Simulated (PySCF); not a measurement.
C7H10N (doublet state).
Cartesian coordinates in Å at the GFN2-xTB level; atoms count from 1:
```
atom  x, y, z in Å
C1     2.6851   -0.2546    0.0234
N2     1.3110   -0.6022   -0.2579
C3     0.4227    0.4750   -0.5215
C4    -0.5467    1.0074    0.5266
C5    -1.6445    1.2286   -0.4559
C6    -0.8909    0.1875   -1.3179
C7    -1.5794   -0.9357   -0.5282
C8    -1.7670    0.1122    0.5576
H9     3.2647   -1.1708    0.1255
H10    3.0850    0.3188   -0.8128
H11    2.8010    0.3405    0.9388
H12    0.9428   -1.2220    0.4534
H13    0.9740    1.2845   -1.0043
H14   -2.2746    2.0552   -0.7110
H15   -0.8402    0.1801   -2.4029
H16   -0.9897   -1.8279   -0.3144
H17   -2.5284   -1.2306   -0.9760
H18   -2.4339    0.0603    1.4012
```

The hyperfine couplings belong to this conformer and change with its torsions.

Identity: `CN[C@@H]1[C]2[C@H]3[C@@H]1C[C@@H]23` [radical].

Method: UKS B3LYP, pcH-1 on C H N, non-relativistic, mean-field spin-orbit, GIAO in PySCF 2.14.0. Geometry: GFN2-xTB, one conformer, isolated molecule. A GFN2-xTB geometry isn't a minimum of the functional, and hyperfine couplings can be far from their values at a DFT geometry. The SCF solution wasn't tested for stability.

Break the g tensor into its mass correction, gauge correction and orbital-Zeeman/spin–orbit terms.

```
                    Δg (ppm)     1     2     3
relativistic mass correction  -161  -161  -161
            gauge correction    10    30     5
   orbital Zeeman/spin–orbit    24   936  1306
                       total  -128   805  1150
```

So g = 2.00219, 2.00312, 2.00347 and g_iso = 2.00293; the tensor is rhombic: the two nearest values differ by 27 % of g3 − g1. 

Average each term over the three axes. Which is largest in size?

The orbital-Zeeman/spin–orbit term 755, the mass correction -161 and the gauge correction 15 ppm, for a total of 609 ppm. The orbital-Zeeman/spin–orbit term is the largest in size. The mass correction is the same along every axis, so the anisotropy comes from the other two: their spans along these axes are 25 (gauge) and 1282 ppm (orbital Zeeman/spin–orbit).

What effective moment and Curie constant follow for a powder?

With the mean of g² = 4.0117 and S(S+1) = 0.75: μ_eff = √(⟨g²⟩S(S+1)) = 1.735 μB and χT = 0.12505·⟨g²⟩·S(S+1) = 0.376 cm³ K/mol (cgs; spin-Hamiltonian part alone).

What are the electron Larmor frequencies g μB B/h along the three axes at 330 mT?

9.2476, 9.2520, 9.2535 GHz for g1, g2 and g3, a range of 5.9 MHz.

In a frozen sample, at which fields do the three g values resonate at 9.5, 34, 94 and 263 GHz (hyperfine left aside), and which band first spreads them over more than twice a line width of 0.5 mT?

| band | GHz | B(g3) mT | B(g2) mT | B(g1) mT | spread mT |
| --- | --- | --- | --- | --- | --- |
| X | 9.5 | 338.79 | 338.85 | 339.01 | 0.22 |
| Q | 34.0 | 1212.51 | 1212.72 | 1213.28 | 0.77 |
| W | 94.0 | 3352.23 | 3352.81 | 3354.37 | 2.14 |
| J | 263.0 | 9379.11 | 9380.72 | 9385.09 | 5.98 |

The spread grows in proportion to the frequency. W band is the first where it exceeds 1.0 mT.

Largest spin populations (Mulliken): C4 (+0.83) and C6 (+0.06). No atom but C4 exceeds +0.15. The angles at C4 add up to 263.0°, so it is pyramidal.

The HOMO–LUMO gaps are 6.88 eV among the α and 3.83 eV among the β orbitals.

Hardware: one thread of an Arm Neoverse V1, on a shared host. Cost: 1.7 min of wall time (grids of density and orbitals included), 0.97 GiB resident at most.
